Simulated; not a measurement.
Reactions of `COB(O)Cl`.

Calculated with an electronic-structure code (gas phase, PBE0-D4/def2-TZVP geometries, no zero-point term in ΔE). CCSD(T)/CBS is the MP2 limit (def2-TZVPP, def2-QZVPP) plus CCSD(T) − MP2 in def2-TZVPP, frozen cores. Small cases extrapolate CCSD(T) itself. Functionals use def2-TZVPP. Open shells (•) are unrestricted, without spin–orbit coupling. Spin–orbit coupling would lower the free atoms: a little for B, C, Cl, O. One conformer a species, not always the lowest.

| reaction | ωB97M-V (eV) | CCSD(T)/CBS(def2) (eV) |
| --- | --- | --- |
| `COB(O)Cl` + H₂ → `COBO` + HCl | 0.65 | 0.63 |
| `COB(O)Cl` + H–F → `COB(F)Cl` + H₂O | -0.13 | -0.11 |
| `COB(O)Cl` + NH₃ → `NB(O)Cl` + CH₃OH | 0.21 | 0.22 |
| `COB(O)Cl` + H₂ → `COBCl` + H₂O | 1.10 | 1.03 |
| `COB(O)Cl` → B• + C• + Cl• + 4 H• + 2 O• | 38.41 | 38.16 |
| `COB(O)Cl` + H₂S → `COB(S)Cl` + H₂O | 0.66 | 0.60 |
| `COB(O)Cl` → `[CH2]` (triplet) + `OB(O)Cl` | 4.00 | 3.96 |
| `COB(O)Cl` + H₂O → `COB(O)O` + HCl | -0.41 | -0.38 |
| `COB(O)Cl` + NH₃ → `COB(N)O` + HCl | -0.06 | -0.06 |
| `COB(O)Cl` + H₂O → `OB(O)Cl` + CH₃OH | 0.03 | 0.07 |

Largest T1 diagnostic: 0.014, for B•.

Extrapolated directly: `COB(O)Cl` → B• + C• + Cl• + 4 H• + 2 O•; `COB(O)Cl` + H₂S → `COB(S)Cl` + H₂O.

Wall-clock times of runs on species here (2 to 11 atoms): PBE0-D4/def2-TZVPP single point (17 runs), 0.05 to 10 s each; PBE0-D4/def2-TZVP vibrational analysis (15 runs), 0.15 s to 4 min each. They ran on 2 to 4 threads of AMD EPYC 7R13 or Arm Neoverse V2 (where recorded). Some hosts were shared, so the times are rough. The program was a development build.
